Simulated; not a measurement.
The numbers below are computed, except where a source is named.
The thallium ion Tl31+, 50 electrons, occupied as [Ar] 3d10 4s2 4p5 4d10 4f4 5f1 (not the ground configuration). Code: a radial shooting solver on a logarithmic mesh with Libxc functionals. Model: scalar-relativistic Kohn-Sham, SCAN, spin-polarised, spherical densities, finite nucleus; open shells are filled with parallel spins first (spin-orbit coupling, left out, can overturn this in heavy ions); meta-GGA in the generalised Kohn-Sham scheme; Fermi nuclear charge, rms radius 5.4759 fm.

Normalised radial functions P(r) = r R(r), r in bohr:

r,4s down
0.0008095,0.1801
0.001198,0.2382
0.001787,0.3106
0.002645,0.3909
0.003946,0.4708
0.005839,0.5219
0.008711,0.4998
0.01289,0.3422
0.01908,0.0013
0.02846,-0.4817
0.04212,-0.8070
0.06284,-0.4998
0.093,0.5261
0.1387,1.1783
0.2053,0.0305
0.3039,-1.7340
0.4533,-1.6125
0.6709,-0.4659
1.001,-0.0325
1.481,-0.0004
2.21,0.0000

4s down: eigenvalue -1860.3 eV, 3 radial nodes at r = 0.0191, 0.0776, 0.207 bohr, <r> = 0.374 bohr, 90 % of the charge inside 0.532 bohr.

Empty levels of this run are not shown, since the potential may be unsettled where no density lies.

Timing: the calculation behind this took 0.21 s (wall time) on one thread (processor not recorded).
